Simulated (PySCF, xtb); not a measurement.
Ga(F)(Cl)2(OH2) (Cl2FGaH2O), SMILES O.[Cl][Ga]([F])[Cl] (of its parts, which are bonded in the computed structure), neutral, multiplicity 1.

Harmonic wavenumbers (cm⁻¹) from GFN2-xTB in xtb at its own minimum, in rising order: 68, 82, 87, 103, 120, 161, 231, 328, 365, 403, 418, 437, 1429, 3480, 3506.

What does B3LYP-D3(BJ)/def2-SVP in PySCF give at its own minimum? (An estimate is asked for; the answer gives what the named calculation found.)

103, 112, 124, 168, 179, 258, 346, 384, 446, 572, 652, 701, 1595, 3715, 3810. Paired by order, the mean absolute difference is 130 cm⁻¹ and the zero-point energies are 16.0 and 18.8 kcal/mol.
